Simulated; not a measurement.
Born–Oppenheimer molecular dynamics of CH$_{11}$FN$_{2}$Si (16 atoms, charge 0, multiplicity 1). It starts from a rough guess of a transition structure, not a stationary point.

All numbers below come from UHF/STO-3G.

| Property | Result |
| --- | --- |
| ensemble | NVE (velocity Verlet) |
| time step | 0.5 fs |
| steps asked | 150 |
| starting velocities drawn for | 1000 K |
| seed | 430871 |

Frames 1 fs apart, positions in Å, forces in eV/Å.

Velocities at 0.0 fs (Å/ps):

```
Si -3.27 0.68 -4.59
C 0.71 5.82 2.98
H 6.53 -7.83 -16.90
H -11.99 -28.69 -25.49
N 4.29 -7.27 -0.61
H 6.32 -16.22 -4.56
F 6.55 3.50 3.53
H 38.05 44.20 -52.04
N -3.71 -5.87 6.07
H -46.29 -33.70 -17.23
H 46.31 12.42 -29.94
H -18.41 15.64 40.93
H 4.55 -22.98 18.61
H 4.50 18.09 59.60
H -10.35 23.70 14.57
H -68.19 23.88 -37.57
```

```xyz
16
Properties=species:S:1:pos:R:3:forces:R:3 time_fs=0.0 energy_less_start_eV=0.000 T=1000
Si -0.495 0.661 -1.049 1.60 -1.02 0.42
C 0.823 -1.060 -0.905 -0.72 1.40 -1.74
H -1.389 -0.086 -1.980 1.05 0.72 0.83
H 0.103 1.681 -1.896 -0.55 -0.58 0.22
N -1.657 0.859 0.214 0.91 -0.19 -0.39
H 0.730 0.773 1.214 -0.21 0.72 -2.42
F 0.724 1.535 0.279 -1.14 -3.57 2.17
H 0.498 -0.800 0.433 -0.04 1.16 5.87
N 0.571 -0.450 1.721 0.07 2.07 -6.79
H 0.883 -1.032 -1.995 -0.03 0.02 0.14
H 1.868 -0.965 -0.605 -0.26 -0.29 0.01
H 0.449 -2.069 -0.718 0.26 0.22 0.04
H -1.544 1.616 0.868 -0.06 0.51 0.42
H -2.625 0.742 -0.024 -0.73 -0.03 -0.15
H 1.354 -0.834 2.224 0.65 -0.69 0.65
H -0.294 -0.570 2.221 -0.80 -0.44 0.72
16
Properties=species:S:1:pos:R:3:forces:R:3 time_fs=1.0 energy_less_start_eV=0.230 T=874
Si -0.498 0.661 -1.053 1.41 -1.22 0.47
C 0.824 -1.053 -0.903 0.34 1.22 -2.07
H -1.377 -0.090 -1.993 0.95 0.68 0.94
H 0.089 1.650 -1.921 -0.31 -0.20 0.19
N -1.652 0.851 0.214 1.27 0.38 0.23
H 0.735 0.760 1.198 -0.25 0.78 -2.02
F 0.731 1.538 0.283 -1.24 -3.57 1.83
H 0.536 -0.751 0.409 -0.27 0.67 5.87
N 0.567 -0.455 1.725 -1.71 2.69 -6.54
H 0.837 -1.065 -2.011 0.07 0.14 0.81
H 1.911 -0.955 -0.636 -1.56 -0.49 -0.32
H 0.432 -2.052 -0.677 0.47 0.28 0.02
H -1.540 1.595 0.888 0.27 0.31 0.26
H -2.625 0.759 0.034 -1.32 -0.37 -0.63
H 1.347 -0.814 2.242 0.60 -0.90 1.02
H -0.364 -0.548 2.186 1.29 -0.40 -0.04
16
Properties=species:S:1:pos:R:3:forces:R:3 time_fs=2.0 energy_less_start_eV=0.146 T=921
Si -0.501 0.661 -1.058 1.45 -1.96 0.44
C 0.824 -1.046 -0.902 0.50 1.39 -2.69
H -1.357 -0.088 -1.997 0.60 0.55 0.82
H 0.072 1.617 -1.943 -0.02 0.28 0.15
N -1.647 0.844 0.213 0.63 0.91 0.92
H 0.738 0.755 1.163 -0.18 1.50 -1.83
F 0.736 1.538 0.288 -1.17 -3.52 1.83
H 0.571 -0.696 0.441 -0.40 -0.09 6.12
N 0.562 -0.459 1.724 -2.28 2.61 -5.85
H 0.791 -1.097 -2.019 0.32 0.12 1.18
H 1.940 -0.949 -0.669 -2.30 -0.51 -0.35
H 0.420 -2.033 -0.636 0.55 0.43 0.09
H -1.532 1.577 0.911 0.51 0.00 -0.07
H -2.637 0.773 0.086 -0.84 -0.54 -0.88
H 1.345 -0.803 2.270 -0.12 -0.73 0.63
H -0.421 -0.530 2.150 2.77 -0.45 -0.52
16
Properties=species:S:1:pos:R:3:forces:R:3 time_fs=3.0 energy_less_start_eV=-0.402 T=1222
Si -0.503 0.661 -1.062 1.73 -3.05 0.33
C 0.826 -1.038 -0.904 -0.21 1.78 -3.36
H -1.331 -0.081 -1.993 0.05 0.30 0.50
H 0.054 1.587 -1.965 0.26 0.76 0.13
N -1.641 0.838 0.213 -0.61 1.30 1.59
H 0.739 0.765 1.110 -0.03 2.54 -1.68
F 0.741 1.537 0.294 -0.96 -3.25 1.92
H 0.602 -0.641 0.532 -0.47 -1.09 5.91
N 0.556 -0.460 1.719 -1.62 2.19 -4.21
H 0.749 -1.128 -2.016 0.62 -0.02 1.14
H 1.947 -0.947 -0.706 -2.35 -0.35 -0.12
H 0.413 -2.009 -0.594 0.54 0.61 0.23
H -1.520 1.559 0.933 0.63 -0.24 -0.39
H -2.657 0.782 0.130 0.33 -0.58 -1.04
H 1.342 -0.798 2.303 -1.10 -0.37 -0.27
H -0.453 -0.516 2.110 3.19 -0.53 -0.68
16
Properties=species:S:1:pos:R:3:forces:R:3 time_fs=4.0 energy_less_start_eV=-1.202 T=1648
Si -0.504 0.659 -1.066 2.12 -4.01 0.23
C 0.827 -1.028 -0.908 -1.52 2.10 -3.62
H -1.304 -0.071 -1.985 -0.60 -0.05 0.03
H 0.039 1.564 -1.984 0.44 1.14 0.19
N -1.635 0.832 0.214 -1.58 1.47 2.03
H 0.740 0.798 1.042 0.16 2.70 -0.88
F 0.746 1.535 0.301 -0.66 -2.09 1.22
H 0.629 -0.597 0.677 -0.25 -2.31 2.12
N 0.548 -0.460 1.712 -0.44 2.00 0.71
H 0.712 -1.159 -2.002 0.82 -0.20 0.72
H 1.932 -0.949 -0.743 -1.65 -0.07 0.23
H 0.411 -1.980 -0.549 0.45 0.74 0.37
H -1.502 1.540 0.952 0.64 -0.32 -0.55
H -2.673 0.786 0.164 1.36 -0.55 -1.16
H 1.329 -0.796 2.334 -1.81 0.01 -1.14
H -0.455 -0.508 2.064 2.52 -0.58 -0.50
16
Properties=species:S:1:pos:R:3:forces:R:3 time_fs=5.0 energy_less_start_eV=-0.800 T=1418
Si -0.505 0.656 -1.070 2.44 -4.37 0.21
C 0.826 -1.016 -0.915 -3.09 2.19 -3.10
H -1.283 -0.061 -1.976 -1.18 -0.43 -0.46
H 0.028 1.552 -2.002 0.50 1.30 0.34
N -1.631 0.828 0.217 -1.78 1.42 2.05
H 0.742 0.856 0.967 0.28 -0.17 2.08
F 0.750 1.531 0.308 -0.41 1.36 -1.81
H 0.654 -0.576 0.837 1.34 -3.93 -10.22
N 0.540 -0.459 1.705 -0.03 2.96 12.90
H 0.683 -1.193 -1.982 0.81 -0.33 0.03
H 1.902 -0.951 -0.778 -0.27 0.25 0.56
H 0.413 -1.943 -0.501 0.35 0.77 0.43
H -1.478 1.517 0.965 0.56 -0.22 -0.49
H -2.677 0.784 0.187 1.75 -0.49 -1.21
H 1.298 -0.795 2.354 -1.95 0.27 -1.38
H -0.433 -0.505 2.013 0.68 -0.57 0.08
16
Properties=species:S:1:pos:R:3:forces:R:3 time_fs=6.0 energy_less_start_eV=0.169 T=923
Si -0.505 0.652 -1.074 2.62 -4.13 0.19
C 0.823 -1.003 -0.925 -4.50 2.11 -2.29
H -1.274 -0.056 -1.971 -1.53 -0.70 -0.78
H 0.022 1.552 -2.017 0.44 1.21 0.58
N -1.627 0.824 0.221 -1.09 1.17 1.65
H 0.748 0.909 0.913 0.27 -5.61 7.08
F 0.754 1.528 0.315 -0.27 6.71 -6.86
H 0.693 -0.591 0.901 3.18 -4.84 -16.80
N 0.532 -0.455 1.707 0.32 4.42 17.87
H 0.662 -1.229 -1.962 0.62 -0.45 -0.70
H 1.869 -0.952 -0.808 1.33 0.52 0.75
H 0.418 -1.900 -0.450 0.25 0.67 0.33
H -1.448 1.492 0.974 0.43 -0.01 -0.25
H -2.665 0.777 0.199 1.33 -0.42 -1.17
H 1.250 -0.792 2.362 -1.14 0.05 -0.49
H -0.405 -0.507 1.963 -2.27 -0.69 0.88
16
Properties=species:S:1:pos:R:3:forces:R:3 time_fs=7.0 energy_less_start_eV=-1.170 T=1623
Si -0.504 0.646 -1.078 2.58 -3.55 0.08
C 0.817 -0.988 -0.936 -5.00 1.88 -1.77
H -1.279 -0.057 -1.974 -1.52 -0.69 -0.78
H 0.020 1.564 -2.026 0.29 0.92 0.84
N -1.625 0.821 0.226 0.36 0.82 1.00
H 0.755 0.913 0.923 0.22 -5.56 6.95
F 0.758 1.529 0.318 -0.31 6.47 -6.77
H 0.759 -0.651 0.820 0.45 -2.24 -2.94
N 0.525 -0.449 1.720 3.62 3.37 2.06
H 0.646 -1.270 -1.947 0.40 -0.54 -1.10
H 1.849 -0.947 -0.832 2.23 0.69 0.73
H 0.426 -1.849 -0.395 0.13 0.43 0.01
H -1.415 1.467 0.980 0.25 0.21 0.03
H -2.640 0.767 0.199 0.20 -0.34 -1.03
H 1.191 -0.788 2.365 0.55 -0.84 1.47
H -0.399 -0.517 1.921 -4.46 -1.02 1.21
16
Properties=species:S:1:pos:R:3:forces:R:3 time_fs=8.0 energy_less_start_eV=-1.650 T=1897
Si -0.502 0.638 -1.081 2.37 -2.84 -0.07
C 0.807 -0.971 -0.949 -4.09 1.52 -1.62
H -1.298 -0.064 -1.984 -1.16 -0.41 -0.46
H 0.020 1.584 -2.027 0.08 0.51 1.04
N -1.622 0.819 0.232 2.00 0.47 0.35
H 0.765 0.867 0.997 0.05 -0.46 1.68
F 0.761 1.532 0.318 -0.39 1.05 -1.64
H 0.830 -0.732 0.706 -1.86 0.29 5.61
N 0.519 -0.440 1.735 3.32 2.29 -7.15
H 0.635 -1.315 -1.943 0.25 -0.51 -0.91
H 1.849 -0.935 -0.848 1.75 0.75 0.47
H 0.435 -1.796 -0.340 -0.03 0.04 -0.53
H -1.379 1.444 0.987 -0.01 0.36 0.22
H -2.614 0.753 0.189 -1.13 -0.24 -0.81
H 1.137 -0.792 2.383 1.84 -1.73 3.09
H -0.433 -0.536 1.890 -3.00 -1.09 0.73
16
Properties=species:S:1:pos:R:3:forces:R:3 time_fs=9.0 energy_less_start_eV=-1.190 T=1654
Si -0.499 0.630 -1.085 2.05 -2.12 -0.20
C 0.793 -0.954 -0.964 -2.30 1.05 -1.76
H -1.328 -0.076 -1.999 -0.60 0.02 0.03
H 0.022 1.609 -2.018 -0.12 0.11 1.10
N -1.618 0.817 0.238 2.92 0.14 -0.14
H 0.775 0.815 1.088 -0.24 2.37 -1.73
F 0.765 1.536 0.317 -0.47 -2.28 1.56
H 0.883 -0.811 0.642 -2.59 1.64 8.07
N 0.516 -0.429 1.746 1.42 0.76 -8.23
H 0.626 -1.366 -1.948 0.21 -0.30 -0.23
H 1.865 -0.917 -0.860 0.32 0.78 0.13
H 0.444 -1.741 -0.290 -0.23 -0.36 -1.06
H -1.343 1.424 0.996 -0.33 0.39 0.22
H -2.598 0.737 0.172 -1.75 -0.09 -0.54
H 1.099 -0.813 2.429 1.24 -1.47 2.61
H -0.495 -0.565 1.866 0.46 -0.64 0.18
16
Properties=species:S:1:pos:R:3:forces:R:3 time_fs=10.0 energy_less_start_eV=-0.834 T=1461
Si -0.496 0.622 -1.089 1.61 -1.54 -0.35
C 0.778 -0.935 -0.979 -0.58 0.37 -1.96
H -1.364 -0.087 -2.013 -0.02 0.45 0.50
H 0.022 1.635 -1.999 -0.28 -0.21 1.04
N -1.612 0.816 0.244 2.58 -0.23 -0.52
H 0.782 0.784 1.164 -0.45 3.20 -3.15
F 0.768 1.539 0.317 -0.52 -3.40 2.71
H 0.913 -0.875 0.654 -2.65 2.28 8.23
N 0.514 -0.419 1.751 0.81 -1.73 -5.69
H 0.619 -1.419 -1.954 0.24 0.11 0.58
H 1.884 -0.891 -0.870 -1.16 0.80 -0.12
H 0.451 -1.690 -0.250 -0.38 -0.51 -1.45
H -1.310 1.408 1.006 -0.68 0.36 0.09
H -2.598 0.721 0.149 -1.12 0.17 -0.18
H 1.073 -0.846 2.499 -0.40 -0.15 0.40
H -0.552 -0.600 1.844 3.01 0.04 -0.13
16
Properties=species:S:1:pos:R:3:forces:R:3 time_fs=11.0 energy_less_start_eV=-1.028 T=1569
Si -0.492 0.612 -1.093 0.94 -1.20 -0.57
C 0.762 -0.916 -0.996 0.61 -0.58 -1.83
H -1.400 -0.094 -2.022 0.45 0.80 0.82
H 0.020 1.660 -1.970 -0.36 -0.39 0.87
N -1.604 0.814 0.249 1.51 -0.62 -0.85
H 0.786 0.783 1.210 -0.48 3.53 -3.95
F 0.771 1.540 0.318 -0.46 -3.66 3.28
H 0.917 -0.918 0.744 -2.33 2.39 6.96
N 0.513 -0.409 1.752 0.65 -4.01 -2.16
H 0.614 -1.471 -1.955 0.25 0.65 1.13
H 1.893 -0.858 -0.882 -2.13 0.78 -0.24
H 0.454 -1.644 -0.224 -0.37 -0.32 -1.65
H -1.284 1.395 1.018 -1.00 0.31 -0.07
H -2.608 0.706 0.125 0.21 0.49 0.24
H 1.043 -0.881 2.572 -1.52 1.20 -1.72
H -0.582 -0.634 1.821 4.03 0.63 -0.26
```

Of the whole run (75 fs, mean temperature of the second half 2107 K): The conserved energy stayed within 3.3 meV per atom of its start (net change -1.1 meV per atom), so there is no drift, though single steps change it by up to 56 meV in the whole system, a sign of fast motions only just resolved. The system heated up, since it started high on the potential surface and ran downhill. A run of 0.075 ps of so small a system gives no equilibrium averages. The orbitals stay closed-shell, which can raise the energy where a bond breaks towards radicals; this wasn't checked here. Limits of this set-up: minimal basis.

Run time: 2.4 min on 1 thread of Arm Neoverse V2, on a shared host, peak memory 0.11 GiB.
